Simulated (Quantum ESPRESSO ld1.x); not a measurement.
All-electron atom: Md4+ in [Rn] 5f11. All-electron calculation, Dirac Kohn-Sham, relativistic LDA (MacDonald-Vosko exchange, VWN5 correlation), spin-unpolarised, spherical densities, point nucleus; open shells fill j = l - 1/2 first. Program: ld1.x of Quantum ESPRESSO 7.5.

X-ray form factor f0, the Fourier transform of the density (f0(0) = 97):

sin(theta)/lambda (1/angstrom)  f0 (electrons)
0.05                                    96.196
0.1                                     93.899
0.15                                    90.413
0.2                                     86.149
0.25                                    81.519
0.3                                     76.859
0.4                                     68.267
0.5                                     61.102
0.6                                     55.246
0.8                                     46.280
1                                       39.671
1.25                                    33.390
1.5                                     28.365
2                                       20.730

Timing: the run behind this needed 0.95 s of wall time on one thread of Intel Xeon at 2.6 GHz. The host was shared, so the time is rough.
